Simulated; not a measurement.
`C[O][Ti]([Cl])([O]C)[O]C` + `CO[Si](O)(O)O` → `C[O][Ti]([O]C)([O]C)[O][Si](O)(O)O` + `CCl`  (formal exchange of groups at a Ti–Cl bond)

Computed with an electronic-structure code on PBE0-D4/def2-TZVP structures; ΔE is electronic, products minus reactants. CCSD(T)/CBS is the MP2 limit (def2-TZVPP, def2-QZVPP) plus CCSD(T) − MP2 in def2-TZVPP, frozen cores. This one scheme is used for every species. DFT in def2-TZVPP. For Ti outer-core shells are correlated without core-valence functions, which leaves a few kJ/mol of doubt a bond. Scalar relativity is left out up to krypton. One conformer a species, not always the lowest.

Question: Is it downhill or uphill in electronic energy at CCSD(T)/CBS, and by how much? (Estimate.)

Answer: Computed: Downhill: ΔE = -20.1 kJ/mol.

Question: What do these levels give: r2SCAN-D4, ωB97X-V, ωB97M-V, r2SCAN, HF/def2-TZVPP, CCSD/def2-TZVPP, CCSD(T)/def2-TZVPP, MP2/def2-QZVPP, SCS-MP2/def2-QZVPP, HF/CBS(def2), MP2/CBS(def2), CCSD/CBS(def2)? (An estimate is asked.)

Answer: Computed: r2SCAN-D4 -12.5, ωB97X-V -17.4, ωB97M-V -17.5, r2SCAN -10.1, HF/def2-TZVPP -15.1, CCSD/def2-TZVPP -22.2, CCSD(T)/def2-TZVPP -19.5, MP2/def2-QZVPP -14.7, SCS-MP2/def2-QZVPP -16.5, HF/CBS(def2) -15.4, MP2/CBS(def2) -14.8, CCSD/CBS(def2) -22.8 kJ/mol.

Largest T1 diagnostic among the species: 0.022, so the coupled-cluster value is less sure than usual.

The D4 term adds −6.7 kJ/mol with B3LYP and −4.7 kJ/mol with PBE0; it sums over pairs of atoms, weighted by their polarisabilities, and B3LYP, whose exchange is more repulsive, gets the larger term.

B3LYP here is the variant with VWN-RPA as its local correlation; programs differ in this.

Wall-clock times of runs on species here (5 to 24 atoms): PBE0-D4/def2-TZVPP single point (4 runs), 1.3 to 5.5 s each on 2 to 11 threads, plus one NVIDIA H100 GPU for 2 of the runs; PBE0-D4/def2-TZVP vibrational analysis (2 runs), 16 s to 3.2 min each on 2 to 4 threads. They ran on AMD EPYC 7R13 or Arm Neoverse V2 (where recorded). Some hosts and some GPUs were shared, and the program was a development build.
